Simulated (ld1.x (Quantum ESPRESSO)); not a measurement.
# An odd input for ld1.x (Quantum ESPRESSO) 7.5 (zinc (Zn))

Command:

```bash
ld1.x < Zn.in > Zn.out
```

Input:

```
&input
   title='Zn', zed=30., rel=1, dft='PBE', iswitch=3,
   config='[Ar] 3d10 4s1.75 4p0.25 4f-2',
   nld=4, rlderiv=2.65, eminld=-3.0, emaxld=5.0, deld=0.02
 /
 &inputp
   pseudotype=3, lpaw=.true., tm=.true., lloc=-1, rcloc=1.15,
   nlcc=.true., new_core_ps=.true., rcore=1.40,
   which_augfun='BESSEL', rmatch_augfun=1.40,
   file_pseudopw='Zn.UPF', file_wfcaegen='ae.wfc', file_wfcncgen='nc.wfc', file_beta='beta', file_chi='chi', file_wfcusgen='us.wfc'
 /
8
4S  1  0   1.75   0.00  1.75  2.45  0.0
4S  1  0   0.00   0.45  1.75  2.45  0.0
4P  2  1   0.25   0.00  1.85  2.20  0.0
4P  2  1   0.00   0.75  1.85  2.20  0.0
3D  3  2  10.00   0.00  1.35  1.50  0.0
3D  3  2   0.00   1.45  1.35  1.50  0.0
4F  4  3  -2.00   0.50  1.85  2.25  0.0
4F  4  3  -2.00   3.15  1.85  2.25  0.0
 &test
   configts(1)='4s1.75 4p0.25'
 /
```

Output (end):

```
     s(3P/3P) =  1.000000  <r> =   0.7133  <r2> =    0.6015  r(max) =   0.5908
     s(3D/3D) =  1.000000  <r> =   0.9093  <r2> =    1.1240  r(max) =   0.5691
     s(4S/4S) =  1.000000  <r> =   2.6282  <r2> =    8.1176  r(max) =   2.0882
     s(4P/4P) =  1.000000  <r> =   4.2811  <r2> =   22.6777  r(max) =   3.0383

     ------------------------ End of All-electron run ------------------------

     --------------------- Generating PAW atomic setup --------------------

      Generating local potential from pseudized AE potential:
      Matching radius rcloc =   1.1500

      Local pseudo, rcloc= 1.160 Estimated cut-off energy=    18.50 Ry

      Computing core charge for nlcc:

       r > 1.42 : true rho core
      Core charge pseudized with two Bessel functions
      Integrated core pseudo-charge :   4.27
      Wfc-us  4S rcutus= 2.457  Estimated cut-off energy=     7.69 Ry
      Wfc-us  4S rcutus= 2.457  Estimated cut-off energy=    10.15 Ry
      Wfc-us  4P rcutus= 2.223  Estimated cut-off energy=    14.58 Ry
      Wfc-us  4P rcutus= 2.223  Estimated cut-off energy=    15.87 Ry
      Wfc-us  3D rcutus= 1.490  Estimated cut-off energy=    52.81 Ry
      Wfc-us  3D rcutus= 1.490  Estimated cut-off energy=    95.32 Ry
      Wfc-us  4F rcutus= 2.223  Estimated cut-off energy=    28.15 Ry
      Wfc-us  4F rcutus= 2.223  Estimated cut-off energy=    30.74 Ry

     Required augmentation: BESSEL   radius:    1.400000
     Suggested rho cutoff for augmentation:  76.96 Ry

     Estimated PAW energy = -243.669560 Ryd

     ------------------- End of pseudopotential generation -------------------

     Computing logarithmic derivative in   2.66465

 %%%%%%%%%%%%%%%%%%%%%%%%%%%%%%%%%%%%%%%%%%%%%%%%%%%%%%%%%%%%%%%%%%%%%%%%%%%%%%
     Error in routine new_paw_hamiltonian (1):
     negative rho
 %%%%%%%%%%%%%%%%%%%%%%%%%%%%%%%%%%%%%%%%%%%%%%%%%%%%%%%%%%%%%%%%%%%%%%%%%%%%%%

     stopping ...
```

Question: This input was made by a single change from one that runs to its end. What was changed?

Answer: The change: 3d left out of the test configuration. The program stops in the test that follows the generation: "new_paw_hamiltonian: negative rho".

Run times: of two timed runs behind this (1 unconverged or failed), the shorter lasted 0.77 s of wall time and the longer 4 s, on one thread (processor not recorded).
